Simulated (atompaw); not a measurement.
What the settings do to the PAW (atompaw) potential of americium (Am)

Base potential:

```json
{"Element": "americium (Am)", "Generator": "atompaw 4.2.0.5", "Type": "PAW", "Functional": "PBE", "Relativity": "scalar-relativistic", "Frozen core": "[Xe] 4f14 5d10 5f7", "Valence charge": "10", "Reference configuration": "6s2 6p6 6d0 7s2 7p0", "Partial waves": "6s (bound): rc 1.50 bohr; 7s (bound): rc 3.00 bohr; 6p (bound): rc 2.85 bohr; 7p (bound, empty): rc 3.00 bohr; 6d (bound, empty): rc 3.00 bohr; 6d channel at 1.4 Ry: rc 3.00 bohr", "Local potential": "troulliermartins scheme with l = 3 at -0.5 Ry, radius 2.85 bohr", "Core correction": "smooth core density matched at 2.10 bohr", "Augmentation charge": "sinc compensation charge, radius 2.60 bohr; PAW radius 3.00 bohr; waves and projectors: custom polynom2 7 10 vanderbiltortho"}
```

All-electron outer shells of the reference configuration (PBE, scalar-relativistic, ld1.x):

| shell | level (eV) | outermost node (bohr) | outermost maximum (bohr) |
| --- | --- | --- | --- |
| 5d | -111.16 | 0.41 | 0.75 |
| 6s | -50.82 | 0.73 | 1.26 |
| 6p | -22.86 | 0.83 | 1.52 |
| 7s | -3.88 | 1.66 | 3.43 |
| 5f | -2.53 | 0.41 | 0.96 |
| 6d | -1.18 | 1.01 | 2.45 |
| 7p | -0.94 | 2.15 | 5.12 |

Cutoffs, loose and tight: the cutoffs (Ry, on a coarse ladder) from which the occupation-weighted sum of valence levels, in a spherical-Bessel basis at the reference potential, stays within 10 and 1 mRy of its value at 400 Ry. They see the waves, projectors and local potential, not the compensation charge or the core. A dash means not determined.

A true bound ghost makes a file unfit for plane-wave use even where its test errors are small: the radial tests pick states by their node count and pass the ghost by.

| change | outcome | cutoff, loose | cutoff, tight | bound ghosts |
| --- | --- | --- | --- | --- |
| base | generated | 25 Ry | 50 Ry | s, p, f |
| augmentation sinc compensation charge, radius 2.60 bohr; PAW radius 3.00 bohr; waves and projectors: custom rrkj vanderbiltortho | failed: atompaw: The overlap operator has at least one negative eigenvalue! | – | – | – |
| all radii scaled by about 1.25 (s 1.88, p 3.58, d 3.76 bohr); local potential troulliermartins scheme with l = 3 at -0.5 Ry, radius 3.58 bohr; augmentation sinc compensation charge, radius 3.26 bohr; PAW radius 3.76 bohr; waves and projectors: custom polynom2 7 10 vanderbiltortho; core correction smooth core density matched at 2.64 bohr | generated | 12 Ry | 21 Ry | p |
| augmentation sinc compensation charge, radius 1.58 bohr; PAW radius 3.00 bohr; waves and projectors: custom polynom2 7 10 vanderbiltortho | generated | 25 Ry | 50 Ry | s, p, f |
| reference 6s2 6p6 6d0 7s1.5 7p0 | generated | 25 Ry | 45 Ry | s, p, f |
| wave 6d channel at 1.4 Ry: rc 3.00 bohr becomes 6d channel at 0.25 Ry: rc 3.00 bohr | generated | 25 Ry | 50 Ry | s, p, f |
| waves 6s (bound); 7s (bound); 6p (bound); 7p (bound); 6d (bound); 6d channel at 1.4 Ry; augmentation sinc compensation charge, radius 2.60 bohr; PAW radius 3.00 bohr; waves and projectors: bloechl | generated, no UPF (negative core plus compensation charge) | 55 Ry | 70 Ry | f |
| augmentation besselshape compensation charge, radius 2.60 bohr; PAW radius 3.00 bohr; waves and projectors: custom polynom2 7 10 vanderbiltortho | generated | 25 Ry | 50 Ry | s, p, f |
| core correction smooth core density matched at 2.18 bohr | generated | 25 Ry | 50 Ry | s, p, f |
| core [Xe] 4f14 5d10, valence charge 17; reference 5f7 6s2 6p6 6d0 7s2 7p0; waves now 6s (bound): rc 1.70 bohr; 7s (bound): rc 2.60 bohr; 6p (bound): rc 2.65 bohr; 7p (bound): rc 3.00 bohr; 6d (bound): rc 2.45 bohr; 6d channel at 0.6 Ry: rc 3.00 bohr; 5f (bound): rc 1.55 bohr; 5f channel at 0.25 Ry: rc 1.55 bohr; local potential troulliermartins scheme with l = 4 at -0.5 Ry, radius 2.50 bohr; core correction smooth core density matched at 1.55 bohr; augmentation sinc compensation charge, radius 2.25 bohr; PAW radius 3.00 bohr; waves and projectors: custom polynom2 7 10 vanderbiltortho | failed: atompaw: The overlap operator has at least one negative eigenvalue! | – | – | – |

(1) What comes out with this change to the base: wave 6p (bound): rc 2.85 bohr becomes 6p (bound): rc 1.86 bohr?

Results:

(1) outcome: generated; cutoff, loose: 21 Ry; cutoff, tight: 30 Ry; bound ghosts: s, f.

Cost: 11 timed runs behind this (2 unconverged or failed) lasted 31 to 59 s of wall time each (median 35 s), on one thread (processor not recorded).
